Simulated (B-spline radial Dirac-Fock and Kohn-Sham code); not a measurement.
# Core and valence levels of Pu⁵⁸⁺

System: Pu⁵⁸⁺, [Ar] 3d10 4s2 4p6; nuclear rms radius 5.8948 fm (A = 244).

Calculated with a B-spline atomic structure program, using multi-electron Dirac-Fock with separately optimised hole states, Breit and Lamb-shift corrections added in first order. Correlation and solid-state effects are left out. Energies are counted from the vacuum level.

All terms are in eV, carry their sign (relaxation lowers the binding energy) and add up to the binding energy; ⟨r⟩ is the mean radius of the orbital in the initial state.

```
  subshell  −ε (Koopmans)  relaxation    Breit      QED  binding energy  ⟨r⟩ (bohr)
    K (1s)       126032.2      -66.26  -521.27  -276.73        125167.9       0.013
   L1 (2s)        26621.0      -25.64   -66.88   -46.55         26481.9       0.055
L2 (2p1/2)        25786.8      -31.08  -108.54    -4.15         25643.1       0.044
L3 (2p3/2)        21512.9      -25.20   -57.59    -6.21         21423.9       0.055
   M1 (3s)         9193.0       -5.82   -14.79   -11.30          9161.1       0.140
M2 (3p1/2)         8824.3       -6.80   -23.79    -1.37          8792.3       0.132
M3 (3p3/2)         7788.2       -5.26   -12.24    -1.78          7768.9       0.149
M4 (3d3/2)         7223.5       -7.21   -10.79     0.74          7206.3       0.128
M5 (3d5/2)         7015.4       -6.57    -7.39     0.23          7001.7       0.134
   N1 (4s)         4365.4       -0.75    -4.92    -3.73          4356.0       0.282
N2 (4p1/2)         4187.9       -0.89    -7.69    -0.44          4178.9       0.277
N3 (4p3/2)         3841.6       -0.68    -3.94    -0.60          3836.4       0.302
```

For the deepest level, K (1s), the Breit terms make up -0.416 % of the binding energy, QED -0.221 % and orbital relaxation -0.053 %.

Spin-orbit splittings: 2p 4219.1 eV, 3p 1023.4 eV, 3d 204.6 eV, 4p 342.5 eV.

Going to the tabulated ground configuration of the next ion removes an electron from N3 (4p3/2), computed at 3836.4 eV. NIST lists 3836 ± 6 eV as the ionisation energy of this species (theoretical), -0.42 eV from the computed value, within the stated uncertainty.
